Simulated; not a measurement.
Reactions of CH₃Cl₂GaS (`C[S][Ga]([Cl])[Cl]`).

Gas-phase electronic energies from the program, PBE0-D4/def2-TZVP geometries. CCSD(T)/CBS is the MP2 limit (def2-TZVPP, def2-QZVPP) plus CCSD(T) − MP2 in def2-TZVPP, frozen cores. This one scheme is used for every species. Functionals use def2-TZVPP. For Br, Ga outer-core shells are correlated without core-valence functions, which leaves a few kJ/mol of doubt a bond. Scalar relativity is left out up to krypton. Each species was taken in one conformer, which may not be the lowest.

```json
{"reaction": "`C[S][Ga]([Cl])[Cl]` + HBr → `[Cl][Ga]([Cl])[Br]` + CH₃SH", "CCSD(T)/CBS(def2) (kcal/mol)": "-6.4"}
{"reaction": "`C[S][Ga]([Cl])[Cl]` + `NB(F)S` → `CSB(N)F` + `[SH][Ga]([Cl])[Cl]`", "CCSD(T)/CBS(def2) (kcal/mol)": "-0.3"}
{"reaction": "`C[S][Ga]([Cl])[Cl]` + `CS[SiH](Cl)Cl` → `[Cl][GaH][Cl]` + `CS[Si](Cl)(Cl)SC`", "CCSD(T)/CBS(def2) (kcal/mol)": "?"}
{"reaction": "`C[S][Ga]([Cl])[Cl]` + `CC(C)N` → `CC(C)[NH][Ga]([Cl])[Cl]` + CH₃SH", "CCSD(T)/CBS(def2) (kcal/mol)": "9.5"}
{"reaction": "`C[S][Ga]([Cl])[Cl]` + `CC(C)N` → `[NH2][Ga]([Cl])[Cl]` + `CSC(C)C`", "CCSD(T)/CBS(def2) (kcal/mol)": "4.3"}
```

(1) Fill in the missing values. (Estimate.)

Largest T1 diagnostic: 0.012, for `NB(F)S`.

Answers

(1) Computed: `C[S][Ga]([Cl])[Cl]` + `CS[SiH](Cl)Cl` → `[Cl][GaH][Cl]` + `CS[Si](Cl)(Cl)SC`: +4.9 kcal/mol.

Wall-clock times of runs on species here: PBE0-D4/def2-TZVP vibrational analysis (12 runs), 3.5 s to 8.4 min each. They ran on 2 to 4 threads of various AMD EPYC, Arm Neoverse and Intel Xeon processors (where recorded), plus one NVIDIA H100 GPU for 2 of the runs. Some shared hosts and GPUs; development build.
